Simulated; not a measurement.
Ac30+, configuration [Kr] 4d10 4f13. All-electron calculation, scalar-relativistic Kohn-Sham, SCAN, spin-polarised, spherical densities, finite nucleus; open shells are filled with parallel spins first (spin-orbit coupling, left out, can overturn this in heavy ions); meta-GGA in the generalised Kohn-Sham scheme; Fermi nuclear charge, rms radius 5.6697 fm. Program: a radial shooting solver on a logarithmic mesh with Libxc functionals.

Normalised radial functions P(r) = r R(r), r in bohr:

r,4s down,4d down
0.002346,0.4389,0.0005
0.003444,0.5149,0.0013
0.005097,0.5601,0.0037
0.007483,0.5282,0.0102
0.01107,0.3572,0.0277
0.01639,-0.0002,0.0723
0.02406,-0.4812,0.1742
0.03561,-0.8396,0.3866
0.05228,-0.6065,0.7248
0.07737,0.4039,1.0760
0.1136,1.2316,1.0091
0.1681,0.3718,0.0558
0.2468,-1.5472,-1.3462
0.3653,-1.9346,-1.8459
0.5363,-0.7945,-1.0587
0.7936,-0.0998,-0.2357
1.165,-0.0028,-0.0154
1.724,0.0000,-0.0001

4s down: eigenvalue -2066.7 eV, 3 radial nodes at r = 0.0164, 0.0677, 0.181 bohr, <r> = 0.334 bohr, 90 % of the charge inside 0.476 bohr. 4d down: eigenvalue -1455.2 eV, 1 radial node at r = 0.171 bohr, <r> = 0.366 bohr, 90 % of the charge inside 0.539 bohr.

Empty levels of this run are not shown, since the potential may be unsettled where no density lies.

Time and hardware: the run behind this needed 0.19 s of wall time on one thread (processor not recorded).
